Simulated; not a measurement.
`C[CH2][Al]([CH3])[OH]` → `[CH2]` (triplet) + `[CH3][Al]([CH3])[OH]` at 500 K and 1 bar (formal loss of a carbene).

Program: an electronic-structure code. Geometries: PBE0-D4/def2-TZVP. ΔE: electronic, gas phase. CCSD(T)/CBS adds triple-zeta CCSD(T) − MP2 to the extrapolated MP2 energy (def2 sets, frozen cores). This one scheme is used for every species. Triplets are unrestricted, without spin–orbit coupling. Each species was taken in one conformer, which may not be the lowest.

| species | CCSD(T)/CBS energy (Eh) | H − E (kJ/mol) | S (J/(mol·K)) |
| --- | --- | --- | --- |
| `C[CH2][Al]([CH3])[OH]` | -436.84170 | 356.0 | 470.0 |
| `[CH2]` (triplet) | -39.09499 | 62.7 | 213.9 |
| `[CH3][Al]([CH3])[OH]` | -397.58789 | 271.2 | 431.6 |

H − E and S are ideal-gas, rigid-rotor, harmonic terms from PBE0-D4/def2-TZVP, for one conformer and one mirror image of each species, with the whole ground term of open shells counted as degenerate. 1 Eh = 2625.50 kJ/mol, R = 8.31446 J/(mol·K).

**Question.** By hand: ΔE, ΔH, ΔS and ΔG.

**Answer.** ΔE = (-39.09499) + (-397.58789) − (-436.84170) = 0.15882 Eh = 417.0 kJ/mol. Δ(H − E) = 62.7 + 271.2 − 356.0 = -22.1, so ΔH = 394.9 kJ/mol. ΔS = 213.9 + 431.6 − 470.0 = 175.5 J/(mol·K). ΔG = 394.9 − 500 × (175.5)/1000 = 307.1 kJ/mol.

**Question.** By hand: the equilibrium constant, and the temperature at which ΔG would vanish if ΔH and ΔS stayed fixed.

**Answer.** log₁₀ K = −ΔG/(RT ln 10) = -32.1. ΔG = 0 at ΔH/ΔS = 2250 K.

The number of gas molecules changes by +1, which sets the sign of ΔS. A doubt of 5 kJ/mol in ΔE shifts log₁₀ K by 0.5 here. Other conformers and mirror images would add mixing entropy, several J/(mol·K) or more a flexible species. Modes under 60 cm⁻¹, often nearly free rotors, make the harmonic entropy too high. A triplet takes part, so the spin changes. These are equilibria of isolated gas molecules and say nothing of rates. Largest T1 diagnostic: 0.011 (customary marks: 0.02 for closed shells, 0.045 for open ones).

Wall-clock times of runs on species here (3 to 14 atoms): PBE0-D4/def2-TZVP relaxation (3 runs), 2.4 s to 1.9 min each; PBE0-D4/def2-TZVP vibrational analysis (3 runs), 1.9 s to 4.7 min each. They ran on 2 to 4 threads of AMD EPYC 7R13 (where recorded). Some hosts were shared, and the program was a development build.
